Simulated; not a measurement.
Consider the redistribution: `[CH3][SnH]([OH])[F]` + `C[O][Ga]([SH])[O]C` → `C[O][SnH]([CH3])[OH]` + `C[O][Ga]([F])[SH]`.

Calculated with an electronic-structure code (gas phase, PBE0-D4/def2-TZVP geometries, no zero-point term in ΔE). CBS: MP2 limit from def2 TZ/QZ plus the TZ coupled-cluster correction, frozen cores. DFT in def2-TZVPP. B3LYP here is the variant with VWN-RPA as its local correlation; programs differ in this. def2 core potentials past Kr. For Ga, Sn outer-core shells are correlated without core-valence functions, which leaves a few kJ/mol of doubt a bond. Scalar relativity is left out up to krypton. Each species was taken in one conformer, which may not be the lowest.

`[CH3][SnH]([OH])[F]`:

Z-matrix (Å, degrees):
```
C
Sn 1 2.120
H 1 1.090 2 109.8
H 1 1.090 2 110.0 3 120.7
H 1 1.090 2 108.7 3 -119.4
O 2 1.954 1 112.2 3 179.0
F 2 1.928 1 104.4 3 66.3
H 2 1.697 1 121.5 3 -54.9
H 6 0.960 2 113.8 1 -62.0
```

`C[O][Ga]([SH])[O]C`:

Z-matrix (Å, degrees):
```
C
O 1 1.406
H 1 1.098 2 113.4
H 1 1.095 2 109.3 3 -120.1
H 1 1.096 2 110.3 3 121.1
Ga 2 1.774 1 123.2 3 -12.8
O 6 1.769 2 117.1 1 -178.8
S 6 2.185 2 122.4 1 1.5
C 7 1.411 6 122.1 2 -0.1
H 8 1.344 6 91.5 2 178.8
H 9 1.095 7 109.6 6 -118.8
H 9 1.095 7 109.4 6 122.7
H 9 1.095 7 113.2 6 2.0
```

`C[O][SnH]([CH3])[OH]`:

```xyz
13

C     0.344   -2.234    0.508
O     0.291   -1.176   -0.411
Sn    0.255    0.703    0.167
C    -1.476    1.670   -0.571
O     1.743    1.538   -0.799
H     0.853   -3.084    0.042
H    -0.661   -2.567    0.802
H     0.892   -1.984    1.428
H     0.568    0.677    1.853
H    -2.341    1.442    0.051
H    -1.309    2.747   -0.586
H    -1.655    1.318   -1.587
H     2.497    0.952   -0.897
```

`C[O][Ga]([F])[SH]`:

```xyz
9

C    -0.999    1.235    0.312
O    -0.216    0.392   -0.510
Ga    0.716   -0.963    0.125
F     0.630   -1.238    1.852
S     1.927   -2.265   -1.118
H    -0.980    0.943    1.367
H    -0.632    2.263    0.232
H    -2.037    1.213   -0.033
H     1.592   -1.580   -2.226
```

```
         level  ΔE (kJ/mol)
     r2SCAN-D4         14.6
      B3LYP-D4         15.0
       ωB97X-V         13.6
         B3LYP         13.3
 HF/def2-TZVPP         11.7
 HF/def2-QZVPP         12.2
  HF/CBS(def2)         12.2
CCSD/CBS(def2)         13.9
```

(1) What does CCSD(T)/CBS give? (Estimate.)

Largest T1 diagnostic among the species: 0.014.

Results:

(1) The program gave: +13.9 kJ/mol. The listed levels differ from it by 0.7, 1.1, -0.3, -0.6, -2.2, -1.7, -1.7, 0.0 kJ/mol.

CCSD(T)/CBS has its own doubt, a few kJ/mol and more with outer-core shells, so smaller differences from it don't rank the levels.

Wall times of runs on species here (9 to 13 atoms): PBE0-D4/def2-TZVPP single point (4 runs), 1.6 to 47 s each on 2 to 4 threads, plus one NVIDIA H100 GPU for 2 of the runs; B3LYP-D4/def2-TZVPP single point (4 runs), 2.5 to 10 s each on 2 to 4 threads, plus one NVIDIA H100 GPU for 2 of the runs; CCSD(T)/def2-TZVPP single point (4 runs), 3.2 to 60 s each on 2 to 4 threads, plus one NVIDIA H100 GPU for 3 of the runs; PBE0-D4/def2-TZVP vibrational analysis (2 runs), 81 s each on 2 to 4 threads, plus one NVIDIA H100 GPU for one of the runs. The processor was AMD EPYC 7R13 (where recorded). Some hosts and some GPUs were shared, and the program was a development build.
